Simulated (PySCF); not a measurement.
The multiplicity was assumed; other spin states weren't computed. def2 core potentials replace the inner electrons of Sb.

Delta-SCF ions had no search for a lower state. 

Sb4O6 (charge 0, multiplicity 1)

All values below come from ωB97X-D3(BJ)/def2-SVP // B3LYP-D3(BJ)/def2-SVP in PySCF 2.14.0.

```
Quantity                                                         Value
--------------------------------------  ------------------------------
HOMO                                                          -9.72 eV
dipole moment                                                0.000 e·Å
LUMO                                                           0.46 eV
HOMO–LUMO gap                                                 10.18 eV
vertical ionisation energy (Delta-SCF)                         9.59 eV
total energy                                              -38437.88 eV
cost                                    around 19 core-minutes (rough)
```

```xyz
10

Sb     1.2815     1.2790     1.2705
Sb     1.2725    -1.2770    -1.2815
Sb    -1.2835     1.2750    -1.2725
Sb    -1.2705    -1.2770     1.2835
O      2.1204     0.0016    -0.0091
O     -0.0017     2.1205    -0.0016
O      0.0091     0.0016     2.1204
O     -2.1204    -0.0017     0.0091
O      0.0016    -2.1205     0.0016
O     -0.0091    -0.0017    -2.1204
```
Charge 0, spin multiplicity 1.
